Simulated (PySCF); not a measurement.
Geometry:
```csv
atom,x (Å),y (Å),z (Å)
Mo1,-0.276,-0.300,-0.300
N2,-0.316,-0.228,2.049
H3,-1.048,-0.909,2.244
H4,-0.604,0.642,2.499
H5,0.517,-0.554,2.540
C6,-0.225,-0.342,-2.230
O7,-0.200,-0.374,-3.397
N8,2.064,-0.172,-0.124
H9,2.338,-0.897,-0.787
H10,2.492,-0.421,0.768
H11,2.513,0.688,-0.439
C12,-2.201,-0.391,-0.428
O13,-3.364,-0.453,-0.512
N14,-0.265,2.049,-0.236
H15,-0.584,2.510,0.616
H16,-0.963,2.253,-0.952
H17,0.590,2.522,-0.528
C18,-0.265,-2.232,-0.335
O19,-0.264,-3.399,-0.363
```

Geometry: PBE0-D3(BJ)/def2-SVP; GIAO absolute shieldings from PySCF 2.14, gas phase, scalar relativity only through the core potential, averaged over equivalent atoms.

At B3LYP/pcSseg-1 (def2-TZVP on Mo) (238 basis functions, 60 s wall time on 1 thread of an Arm Neoverse V1, shared host):
```
                          atoms  σ (ppm)
                      N2/N8/N14    251.2
H3/H4/H5/H9/H10/H11/H15/H16/H17    30.32
                     C6/C12/C18    -56.2
                     O7/O13/O19    -97.0
```

**Question.** Predict the values at PBE0/pcSseg-1 (def2-TZVP on Mo) on the same geometry.

**Answer.** 
| atoms | σ at PBE0/pcSseg-1 (def2-TZVP on Mo) | change |
| --- | --- | --- |
| N2/N8/N14 | 256.9 | +5.7 |
| H3/H4/H5/H9/H10/H11/H15/H16/H17 | 30.24 | -0.08 |
| C6/C12/C18 | -50.0 | +6.2 |
| O7/O13/O19 | -93.0 | +4.0 |

The largest change is at C6/C12/C18 (carbon bonded to Mo, O). Cost: 238 basis functions, 80 s wall time on 1 thread of an Arm Neoverse V1, shared host.

Mo is described by an effective core potential, so it has no shielding of its own here; spin–orbit effects on the atoms bonded to it, which can be large, are absent, and the values of these neighbours are rough. The averaged H atoms aren't alike in the static structure (σ from 28 to 31 ppm); the average presumes fast exchange among these sites.
